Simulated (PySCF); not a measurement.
Here is a job for PySCF.
```python
from pyscf import gto, scf, dft, solvent

mol = gto.M(
    atom='''
C     0.005522   -0.002982    0.309121
F    -0.016956    1.265312   -0.056212
F     1.101734   -0.617850   -0.094364
F    -1.088460   -0.645474   -0.055505
''',
    basis='6-31+g*',
    charge=0,
    spin=1,
    verbose=4,
)

mf = dft.UKS(mol)
mf.xc = 'm062x'
mf = mf.PCM()
mf.with_solvent.method = 'IEF-PCM'
mf.with_solvent.eps = 32.613
mf.with_solvent.lebedev_order = 11
mf.kernel()
mf.analyze()
```

Problem. What does this run give for the <S^2>, dipole moment, number of basis functions?

Solution. 
```yaml
"<S^2>": 0.753
dipole_moment: 0.44 D
number_of_basis_functions: 72
```

These values belong to the state on which the SCF converged, which isn't shown to be the lowest.

Problem. Roughly what does it cost on one core?

Solution. around 11 core-seconds (rough).
